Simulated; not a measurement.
Species: Fr55+. Configuration: [Ar] 3d10 4s2 4p2.

Calculated with a radial shooting solver on a logarithmic mesh with Libxc functionals: Dirac Kohn-Sham, relativistic LDA (MacDonald-Vosko exchange, VWN5 correlation), spin-unpolarised, spherical densities, finite nucleus; open shells fill j = l - 1/2 first; Fermi nuclear charge, rms radius 5.6951 fm.

Energy parts (Ry):
total: -43747.5496
kinetic: 52688.1645
electron-nucleus: -103616.3045
Hartree: 7666.3382
exchange-correlation: -485.7478

Orbitals (lengths in bohr, moments of r in powers of bohr; r(90%) holds 90 % of the orbital's charge):
| orbital | occ. | eigenvalue (Ry) | <1/r> | <r^2> | r(90%) | <r> | small-component weight |
|---|---|---|---|---|---|---|---|
| 1s1/2 | 2 | -7605.204 | 110.7 | 0.0003087 | 0.0274 | 0.01488 | 1.11e-01 |
| 2s1/2 | 2 | -1577.058 | 27.73 | 0.004569 | 0.0971 | 0.06166 | 2.60e-02 |
| 2p1/2 | 2 | -1529.018 | 27.67 | 0.003179 | 0.0845 | 0.05025 | 2.61e-02 |
| 2p3/2 | 4 | -1317.630 | 21.34 | 0.004338 | 0.0969 | 0.05969 | 2.26e-02 |
| 3s1/2 | 2 | -549.5637 | 10.34 | 0.02859 | 0.232 | 0.1578 | 9.15e-03 |
| 3p1/2 | 2 | -528.1790 | 10.25 | 0.02569 | 0.223 | 0.1483 | 9.10e-03 |
| 3p3/2 | 4 | -478.1340 | 8.585 | 0.03130 | 0.245 | 0.1643 | 8.12e-03 |
| 3d3/2 | 4 | -444.2881 | 8.473 | 0.02339 | 0.219 | 0.1416 | 7.97e-03 |
| 3d5/2 | 6 | -433.6196 | 8.117 | 0.02487 | 0.225 | 0.1464 | 7.72e-03 |
| 4s1/2 | 2 | -268.6333 | 5.031 | 0.1102 | 0.443 | 0.3126 | 4.18e-03 |
| 4p1/2 | 2 | -259.2311 | 4.961 | 0.1072 | 0.440 | 0.3071 | 4.11e-03 |
| 4p3/2 | 0 | -241.9813 | 4.379 | 0.1232 | 0.470 | 0.3297 | 3.80e-03 |

The highest occupied level is 4p1/2 at -3527.0 eV. For comparison, the ionisation energy in NIST's Atomic Spectra Database is 3556 eV (theoretical). In exact Kohn-Sham theory the highest level is minus the ionisation energy, but local and semilocal functionals leave it too shallow, through self-interaction and a potential that decays too fast; potentials with the right tail come closer. The density falls to 0.001 e/bohr^3 at r = 0.79 bohr. Summed over all electrons, <r^2> = 0.9448 bohr^2, which gives a Langevin (diamagnetic) susceptibility term of -0.748 x 10^-6 cm^3/mol.

Beside tabulated values, note that spin-unpolarised runs miss the spin-polarisation part of the exchange energy of open shells.

Cost: the calculation behind this took 0.08 s of wall time on one thread (processor not recorded).
